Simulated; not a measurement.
Input for the program:
Input:
```yaml
crystal:
  periodic: [false, false, false]
  atoms:
    - {symbol: Cl, position_ang: [-0.00000000, -0.00000000, -0.07094563]}
    - {symbol: H, position_ang: [0.00000000, 0.00000000, 1.20607566]}
basis:
  gaussian:
    orbitals: def2-SVP
hamiltonian:
  xc: b3lyp
```

Task: What does this run give for the total energy, number of basis functions?

Result: 
| Property | Value |
|---|---|
| total energy | -460.6700 Eh |
| number of basis functions | 23 |
